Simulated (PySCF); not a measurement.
Zero-point energy (kcal/mol) of eight molecules of H, C, N, O, S and their like: PBE-D3(BJ) beside B3LYP-D3(BJ), computed with PySCF for isolated molecules in the bases named; differences from unrounded values. The eight are the first of their class met in an unordered collection, after screening for sound electronic states; none was chosen by its value. Each level has its own optimised geometry.

| molecule | basis | B3LYP-D3(BJ) | PBE-D3(BJ) | difference |
|---|---|---|---|---|
| C3H6Se, SMILES [Se](C)C=C | def2-SVP | 49.49 | 48.15 | -1.34 |
| C₄H₉N, SMILES C=CN(C)C | def2-SVP | 78.32 | (withheld) | (withheld) |
| C₅H₆Se, SMILES C=CC1=C[Se]C1 | def2-SVP | 57.70 | 56.14 | -1.57 |
| C4H9N, SMILES C(C(=C)C)N | def2-SVP | 78.64 | (withheld) | (withheld) |
| C6H6O, SMILES C=C=C1C=COC1 | def2-SVP | 63.71 | 61.89 | -1.82 |
| (2S)-2-methylthietane (C4H8S), SMILES C[C@H]1CCS1 | def2-SVP | 70.08 | 68.26 | -1.82 |
| methoxyethane (C3H8O), SMILES CCOC | def2-SVP | 67.60 | 65.77 | -1.83 |
| 3-methylidenefuran (C₅H₆O), SMILES O1CC(C=C1)=C | def2-SVP | 61.01 | (withheld) | (withheld) |

Problem. Fill in the missing entries. (The exact figures need the calculation; the answer reports its results.)

Solution. 
- C₄H₉N, SMILES C=CN(C)C, PBE-D3(BJ): 76.19
- C₄H₉N, SMILES C=CN(C)C, difference: -2.12
- C4H9N, SMILES C(C(=C)C)N, PBE-D3(BJ): 76.54
- C4H9N, SMILES C(C(=C)C)N, difference: -2.10
- 3-methylidenefuran (C₅H₆O), SMILES O1CC(C=C1)=C, PBE-D3(BJ): 59.32
- 3-methylidenefuran (C₅H₆O), SMILES O1CC(C=C1)=C, difference: -1.69

PBE-D3(BJ) lies below B3LYP-D3(BJ) in 8 and above it in 0 of the eight; the mean signed difference is -1.79 and the largest -2.12 kcal/mol.
